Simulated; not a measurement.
Correlation energies from several functionals, in hartree. Species: La3+ [Xe]; Kr3+ [Ar] 3d10 4s2 4p3; Mo+ [Kr] 4d5; Ca2+ [Ar]. Method: non-relativistic Kohn-Sham, r2SCAN, spin-polarised, spherical densities, point nucleus; meta-GGA in the generalised Kohn-Sham scheme; computed with a radial shooting solver on a logarithmic mesh with Libxc functionals. Every spin shell is full or empty, so the densities are truly spherical. Functionals are evaluated on that one density, not self-consistently.

\begin{tabular}{lrrrr}
functional & La3+ & Kr3+ & Mo+ & Ca2+ \\ \hline
PW92 & -5.3509 & -3.0860 & -3.7995 & -1.5131 \\
PZ & -5.3518 & -3.0800 & -3.7920 & -1.5103 \\
Chachiyo & -5.2843 & -3.0404 & -3.7433 & -1.4872 \\
PBE & -3.0029 & -1.6302 & -2.0767 & -0.74163 \\
PBEsol & -3.3908 & -1.8664 & -2.3603 & -0.85936 \\
LYP & -2.8122 & -1.6223 & -1.9988 & -0.78819 \\
P86 & -3.4068 & -1.8565 & -2.3520 & -0.84385 \\
OP (B88) & -2.7417 & -1.5619 & -1.9320 & -0.76832 \\
TPSS & -3.0047 & -1.6336 & -2.0759 & -0.74602 \\
revTPSS & -3.0375 & -1.6565 & -2.1024 & -0.76174 \\
SCAN & -2.9884 & -1.6327 & -2.0712 & -0.72370 \\
r2SCAN & -3.0074 & -1.6459 & -2.0857 & -0.73085 \\
B95 & -3.7031 & -1.9800 & -2.5011 & -0.87993 \\
Tao-Mo & -2.9065 & -1.5592 & -1.9950 & -0.68735 \\
\end{tabular}

Cost: 4 timed runs behind this took 0.13 to 0.2 s of wall time each, on one thread (processor not recorded).
